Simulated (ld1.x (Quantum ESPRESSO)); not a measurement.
# Tb (Z = 65): TM pseudisation with LDA (PZ), scalar-relativistic reference atom.

* Element: terbium
* Generator: ld1.x (Quantum ESPRESSO) 7.5
* Type: norm-conserving Troullier–Martins (Kleinman–Bylander form)
* Functional: LDA (PZ)
* Relativity: scalar-relativistic
* Frozen core: [Kr]
* Valence charge: 29
* Reference configuration: 4d10 4f9 5s2 5p6 5d0 6s1.75 6p0.25
* Partial waves: 5s (bound): rc 1.80 bohr; 5p (bound): rc 2.05 bohr; 4d (bound): rc 0.55 bohr; 4f (bound): rc 1.30 bohr
* Local potential: all-electron potential smoothed inside 0.45 bohr (lloc = -1)
* Core correction: a·sin(br)/r model core inside 0.40 bohr

Occupied shells without a wave of their own: 6p, 6s. They enter only through the test configuration that unscreens the potential, and ld1.x also counts them in the model core charge.

All-electron outer shells of the reference configuration (LDA (PZ), scalar-relativistic, ld1.x):

| shell | level (eV) | outermost node (bohr) | outermost maximum (bohr) |
| --- | --- | --- | --- |
| 4s | -377.04 | 0.28 | 0.50 |
| 4p | -280.14 | 0.28 | 0.53 |
| 4d | -147.14 | 0.26 | 0.55 |
| 5s | -48.00 | 0.64 | 1.18 |
| 5p | -25.32 | 0.69 | 1.35 |
| 6s | -4.07 | 1.60 | 3.45 |
| 4f | -3.60 | – | 0.56 |
| 5d | -1.74 | 0.78 | 2.12 |
| 6p | -1.40 | 1.95 | 4.77 |

Problem. Does the generator finish with these settings?

Solution. No. ld1.x (Quantum ESPRESSO) 7.5 stopped with "run_pseudo: Errors in PS-KS equation": the pseudo-atom solver did not find the valence states with the expected number of nodes, which is the usual sign of a ghost state. Before that it printed "Warning: n=3, l=1 expected 1 nodes, found 2".

Run time: the run behind this lasted 0.94 s of wall time on one thread (processor not recorded).
